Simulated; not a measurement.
Reactions of BFH6SSi2, SMILES `FB(S)[SiH2][SiH3]`.

Computed with an electronic-structure code on PBE0-D4/def2-TZVP structures; ΔE is electronic, products minus reactants. CCSD(T)/CBS is the MP2 limit (def2-TZVPP, def2-QZVPP) plus CCSD(T) − MP2 in def2-TZVPP, frozen cores. This one scheme is used for every species, atoms too. Functionals use def2-TZVPP. Open shells (•) are unrestricted, without spin–orbit coupling. Spin–orbit coupling would lower the free atoms: a little for B, F, S, Si. One conformer a species, not always the lowest.

| reaction | PBE0-D4 (kJ/mol) | ωB97X-V (kJ/mol) | r2SCAN-D4 (kJ/mol) | CCSD(T)/CBS(def2) (kJ/mol) |
| --- | --- | --- | --- | --- |
| `FB(S)[SiH2][SiH3]` + H₂ → `FBS` + `[SiH3][SiH3]` | -28 | -37 | -28 | -34 |
| `FB(S)[SiH2][SiH3]` + H₂S → `FB(S)S` + `[SiH3][SiH3]` | -73 | -76 | -77 | -74 |
| `FB(S)[SiH2][SiH3]` + `OBO` → `OBO[SiH2][SiH3]` + `FBS` | -79 | -94 | -88 | -94 |
| `FB(S)[SiH2][SiH3]` + H₂ → `[SiH3][SiH2]BS` + H–F | 94 | 100 | 105 | 91 |
| `FB(S)[SiH2][SiH3]` + CH₃NH₂ → `CNB(F)S` + `[SiH3][SiH3]` | -126 | -133 | -131 | -131 |
| `FB(S)[SiH2][SiH3]` + CH₃NH₂ → `CN[SiH2][SiH3]` + `FBS` | -43 | -52 | -48 | -53 |
| `FB(S)[SiH2][SiH3]` → B• + F• + 6 H• + S• + 2 Si• | 3551 | 3597 | 3590 | 3560 |
| `FB(S)[SiH2][SiH3]` + `CBO` → `CBO[SiH2][SiH3]` + `FBS` | -71 | -84 | -79 | -86 |
| `FB(S)[SiH2][SiH3]` → `F[B]S`• + `[SiH2][SiH3]`• | 347 | 366 | 331 | 361 |
| `FB(S)[SiH2][SiH3]` + NH₃ → `NB(S)[SiH2][SiH3]` + H–F | 8 | 16 | 18 | 9 |

Largest T1 diagnostic: 0.017, for `F[B]S`•.

Wall-clock times of runs on species here (2 to 14 atoms): PBE0-D4/def2-TZVPP single point (19 runs), 0.05 to 5.5 s each; wB97X-V/def2-TZVPP single point (19 runs), 0.15 to 14 s each; MP2/def2-QZVPP single point (12 runs), 4.9 to 51 s each; PBE0-D4/def2-TZVP vibrational analysis (15 runs), 0.15 s to 4.1 min each. They ran on 2 to 4 threads of various AMD EPYC, Arm Neoverse and Intel Xeon processors (where recorded). Some hosts were shared, so the times are rough. The program was a development build.
